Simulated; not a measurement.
Reaction (substitution at a C–Si bond): `C[SiH](F)[SiH3]` + `C[N](C)[Cd][SH]` → `C[S][Cd][N](C)C` + `F[SiH2][SiH3]`

Gas-phase electronic energies from the program, PBE0-D4/def2-TZVP geometries. CCSD(T)/CBS is the MP2 limit (def2-TZVPP, def2-QZVPP) plus CCSD(T) − MP2 in def2-TZVPP, frozen cores. Functionals use def2-TZVPP. B3LYP here is the variant with VWN-RPA as its local correlation; programs differ in this. def2 core potentials past Kr. For Cd outer-core shells are correlated without core-valence functions, which leaves a few kJ/mol of doubt a bond. One conformer a species, not always the lowest.

`C[SiH](F)[SiH3]`:

Cartesian coordinates in Å:
```
C -1.642 0.558 0.009
Si 0.167 0.713 0.413
F 0.333 0.792 2.013
Si 1.420 -1.109 -0.373
H -2.064 -0.361 0.421
H -1.783 0.542 -1.076
H -2.201 1.406 0.412
H 0.707 1.986 -0.139
H 0.903 -2.385 0.192
H 2.856 -0.970 -0.015
H 1.304 -1.171 -1.857
```

`C[N](C)[Cd][SH]`:

Cartesian coordinates in Å:
```
C 0.504 -1.293 -0.767
N -0.079 -0.067 -0.289
C 0.134 1.021 -1.206
Cd -0.306 0.268 1.674
S -0.728 0.628 3.932
H 0.304 -2.123 -0.084
H 1.597 -1.236 -0.911
H 0.072 -1.568 -1.743
H -0.304 0.786 -2.189
H 1.200 1.248 -1.381
H -0.345 1.939 -0.854
H -2.047 0.396 3.818
```

`C[S][Cd][N](C)C`:

Cartesian coordinates in Å:
```
C -1.241 -2.382 -2.589
S 0.128 -1.226 -2.916
Cd 0.351 -0.085 -0.904
N 0.691 1.005 0.745
C 1.373 0.444 1.880
C -0.189 2.077 1.125
H -1.388 -2.949 -3.509
H -1.000 -3.082 -1.790
H -2.168 -1.860 -2.355
H 2.068 -0.345 1.579
H 1.966 1.217 2.395
H 0.692 0.015 2.636
H -0.984 1.767 1.826
H 0.375 2.880 1.625
H -0.675 2.523 0.252
```

`F[SiH2][SiH3]`:

Cartesian coordinates in Å:
```
F -0.879 -2.051 -0.406
Si -0.855 -0.460 -0.631
Si 0.868 0.496 0.636
H -0.657 -0.213 -2.083
H -2.182 0.073 -0.228
H 0.658 0.241 2.086
H 0.860 1.965 0.398
H 2.188 -0.053 0.229
```

**Question.** Is it downhill or uphill in electronic energy at CCSD(T)/CBS, and by how much? (Estimate.)

**Answer.** The program gave: Uphill: ΔE = +77.0 kJ/mol.

**Question.** What do these levels give: r2SCAN-D4, PBE0-D4, B3LYP-D4, ωB97X-V, ωB97M-V, B2PLYP, PBE0, HF/def2-TZVPP, MP2/def2-TZVPP, HF/def2-QZVPP, MP2/def2-QZVPP, CCSD/CBS(def2)? (An estimate is asked.)

**Answer.** Computed: r2SCAN-D4 78.5, PBE0-D4 77.0, B3LYP-D4 74.1, ωB97X-V 76.5, ωB97M-V 79.8, B2PLYP 74.9, PBE0 76.6, HF/def2-TZVPP 75.4, MP2/def2-TZVPP 76.7, HF/def2-QZVPP 75.3, MP2/def2-QZVPP 76.6, CCSD/CBS(def2) 78.0 kJ/mol.

Largest T1 diagnostic among the species: 0.014.

From PBE to PBE0 (25 % exact exchange), in def2-TZVPP and without D4, ΔE moves by +3.4 kJ/mol.

Wall-clock times of runs on species here (8 to 15 atoms): PBE0-D4/def2-TZVPP single point (4 runs), 1.9 to 3.5 s each on 2 to 4 threads, plus one NVIDIA H100 GPU for 2 of the runs; wB97X-V/def2-TZVPP single point (4 runs), 3.8 to 7.6 s each on 2 to 4 threads, plus one NVIDIA H100 GPU for 2 of the runs; MP2/def2-QZVPP single point (4 runs), 4.9 to 14 s each on 2 to 4 threads, plus one NVIDIA H100 GPU for 2 of the runs; PBE0-D4/def2-TZVP vibrational analysis (3 runs), 40 s to 2.3 min each on 2 to 4 threads, plus one NVIDIA H100 GPU for one of the runs. They ran on AMD EPYC 7R13 or Intel Xeon Platinum 8488C (where recorded). Some hosts and some GPUs were shared, and the program was a development build.
